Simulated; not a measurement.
A set of 12 reactions (substitution), with CCSD(T)/CBS values in kJ/mol:

```csv
reaction,ΔE
`BCC1CO1` + CH₃OH → `BCOC` + `C1CO1`,57.8
`SC[TeH]` + `N[SiH3]` → `[SiH3]NCS` + H₂Te,36.5
`CBC(C)=O` + `CCN` → `CCNC` + `BC(C)=O`,74.6
`CC(C)C=O` + `B[SeH]` → `B[Se]C=O` + `CCC`,1.6
`C=C=[CH][GeH3]` + H₂S → `C=C=CS` + GeH₄,47.8
`C=CBI` + `CC[SeH]` → `C=C[Se]CC` + `BI`,61.0
`CC(=O)OBCl` + `C=N` → `C=NC(=O)OBCl` + CH₄,4.0
`BC(=C)S` + `O[SiH2]F` → `BC(=C)O[SiH2]F` + H₂S,36.2
`C/C(C=S)=C/N` + H₂S → `C/C(S)=C/N` + `C=S`,56.9
`CCCF` + `SS` → `FCSS` + `CC`,3.8
`[GeH3][O]C1CO1` + `[SiH3]S` → `[SiH3]SC1CO1` + `[OH][GeH3]`,-12.9
`C=C=C(C)Cl` + H₂S → `C=C=C(C)S` + HCl,-18.1
```

Program: an electronic-structure code. Geometries: PBE0-D4/def2-TZVP. ΔE: electronic, gas phase. CCSD(T)/CBS is the MP2 limit (def2-TZVPP, def2-QZVPP) plus CCSD(T) − MP2 in def2-TZVPP, frozen cores. This one scheme is used for every species. Double bonds are as drawn, so ΔE can hold a change between cis and trans. Functionals use def2-TZVPP. B3LYP here is the variant with VWN-RPA as its local correlation; programs differ in this. Elements past krypton have def2 core potentials. For Ge, I, Se, Te outer-core shells are correlated without core-valence functions, which leaves a few kJ/mol of doubt a bond. Scalar relativity is left out up to krypton. Each species was taken in one conformer, which may not be the lowest. Close contacts that the SMILES don't draw, and that count in the energies: O···B 1.75 Å in `BC(C)=O`.

Q: Give the mean, mean absolute and largest difference (level minus CCSD(T)/CBS, kJ/mol) for: PBE-D4, r2SCAN-D4, PBE0-D4, B3LYP-D4, ωB97X-V, ωB97M-V, B2PLYP, PBE0, B3LYP, HF/def2-TZVPP, MP2/def2-QZVPP, SCS-MP2/def2-QZVPP, MP2/CBS(def2), CCSD/CBS(def2). (Best estimate.)

A: Computed: 
```csv
level,mean,mean absolute,largest
PBE-D4,-4.8,8.2,19.2
r2SCAN-D4,-2.3,7.3,24.1
PBE0-D4,-2.2,5.5,15.2
B3LYP-D4,-2.9,7.1,15.1
ωB97X-V,-2.1,4.7,-11.8
ωB97M-V,-1.5,3.9,-9.2
B2PLYP,-1.2,4.5,10.0
PBE0,-1.6,5.6,13.7
B3LYP,-1.6,7.5,12.8
HF/def2-TZVPP,3.5,9.8,18.3
MP2/def2-QZVPP,0.0,4.4,7.6
SCS-MP2/def2-QZVPP,-0.4,1.3,3.2
MP2/CBS(def2),0.3,5.0,9.4
CCSD/CBS(def2),1.1,2.3,4.1
```

The largest T1 diagnostic in the set is 0.017, for `BC(C)=O` (customary mark 0.02).

CCSD(T)/CBS is a level of theory with its own doubt, and the functionals carry their triple-zeta basis error, so these figures describe this set and don't rank the functionals.

Wall times of runs on species here (2 to 13 atoms): PBE-D4/def2-TZVPP single point (45 runs), 0.2 to 4.2 s each on 2 to 4 threads, plus one NVIDIA H100 GPU for one of the runs; B97M-V/def2-TZVPP single point (34 runs), 0.55 to 15 s each on 2 to 4 threads; PBE0-D4/def2-TZVP relaxation (45 runs), 0.6 to 77 s each on 2 to 4 threads, plus one NVIDIA H100 GPU for one of the runs; CCSD(T)/def2-TZVPP single point (45 runs), 0.25 s to 22 min each on 2 to 4 threads, plus one NVIDIA H100 GPU for one of the runs. They ran on various AMD EPYC, Arm Neoverse and Intel Xeon processors (where recorded). Some hosts and some GPUs were shared, so the times are rough. The program was a development build.
